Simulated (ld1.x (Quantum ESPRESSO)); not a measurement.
How hard is this titanium (Ti) TM semilocal potential?

- Element: Ti
- Generator: ld1.x (Quantum ESPRESSO) 7.5
- Type: norm-conserving Troullier–Martins (semilocal form)
- Functional: PBE
- Relativity: scalar-relativistic
- Frozen core: [Ne] 3s2
- Valence charge: 10
- Reference configuration: 3p6 3d2 4s1.75 4p0.25
- Partial waves: 4s (bound): rc 2.74 bohr; 3d (bound): rc 1.12 bohr; 3p (bound): rc 0.88 bohr
- Local potential: the p channel
- Core correction: a·sin(br)/r model core inside 0.70 bohr

Occupied shells without a wave of their own: 4p. They enter only through the test configuration that unscreens the potential, and ld1.x also counts them in the model core charge.

The pseudo-atom Hamiltonian at the reference potential is diagonalised in spherical Bessel functions j_l(qr) that vanish at 20 bohr, with q² up to the cutoff. All-electron valence levels (Ry): 4s -0.3433, 3d -0.3366, 3p -2.8818, 4p -0.1200.

Q: How do the lowest levels (Ry) of each channel move with the cutoff, and are there ghosts?

A:

```
cutoff (Ry)     s #1     s #2     d #1    d #2     p #1     p #2  Σ f·Δε (mRy)
          8  -0.3417  -0.0095   0.0216  0.0858  -1.7007  -0.0634        7820.5
         12  -0.3428  -0.0097   0.0174  0.0788  -2.2473  -0.0873        4524.2
         21  -0.3433  -0.0097   0.0029  0.0642  -2.7613  -0.1128        1404.3
         30  -0.3433  -0.0097  -0.0206  0.0537  -2.8655  -0.1193         730.5
         40  -0.3433  -0.0097  -0.0750  0.0448  -2.8741  -0.1201         569.8
         50  -0.3433  -0.0097  -0.1399  0.0406  -2.8747  -0.1201         436.5
         70  -0.3433  -0.0097  -0.2464  0.0374  -2.8792  -0.1202         196.3
         90  -0.3433  -0.0097  -0.3061  0.0363  -2.8811  -0.1203          65.1
        110  -0.3433  -0.0097  -0.3285  0.0359  -2.8813  -0.1203          19.6
        160  -0.3433  -0.0097  -0.3366  0.0358  -2.8817  -0.1204           0.9
        200  -0.3433  -0.0097  -0.3366  0.0358  -2.8818  -0.1204           0.4
        400  -0.3433  -0.0097  -0.3367  0.0358  -2.8818  -0.1204           0.0
```

Result: no extra level below or beside the all-electron valence levels (s, d, p tested); the semilocal form is local in each channel, so this says nothing of the separable form that plane-wave codes build from it; 10 mRy is reached at 140 Ry and 1 mRy at 160 Ry.

ld1.x takes every shell without a wave as core, so the model core holds the 4p electrons as well and exchange and correlation see them twice. This cancels in the reference configuration, but the file is broken for other ones, and its errors say nothing about a proper core correction.

Timing: the calculation behind this took 1.3 s on one thread (processor not recorded).
